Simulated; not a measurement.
Coulomb parameter of the 6d shell of the lawrencium ion Lr+ in the model configuration [Rn] 5f14 6d1 7s1, as a second difference U = [E(n + 0.25) + E(n - 0.25) - 2 E(n)] / (0.25)^2 with all orbitals relaxed. "Bare": the charge of the atom changes with n. "Screened": the 7s shell takes up the change at fixed total charge, which measures U(6d,6d) + U(7s,7s) - 2 U(6d,7s). Calculated with a radial shooting solver on a logarithmic mesh with Libxc functionals: scalar-relativistic Kohn-Sham, r2SCAN, spin-unpolarised, spherical densities, finite nucleus; meta-GGA in the generalised Kohn-Sham scheme; Fermi nuclear charge, rms radius 5.95 fm (estimated from 0.836 A^(1/3) + 0.57 fm).

case,configuration,E - E(n) (eV)
start,[Rn] 5f14 6d1 7s1,0.000
bare +0.25,[Rn] 5f14 6d1.25 7s1,-1.575
bare -0.25,[Rn] 5f14 6d0.75 7s1,2.026
screened +0.25,[Rn] 5f14 6d1.25 7s0.75,0.884
screened -0.25,[Rn] 5f14 6d0.75 7s1.25,-0.895

U(bare) = 7.222 eV, U(screened by 7s) = -0.165 eV, against the Slater integral F0(6d,6d) = 9.048 eV with frozen orbitals.

Timing: 5 timed runs behind this took 0.14 to 0.16 s of wall time each (median 0.15 s), on one thread (processor not recorded).
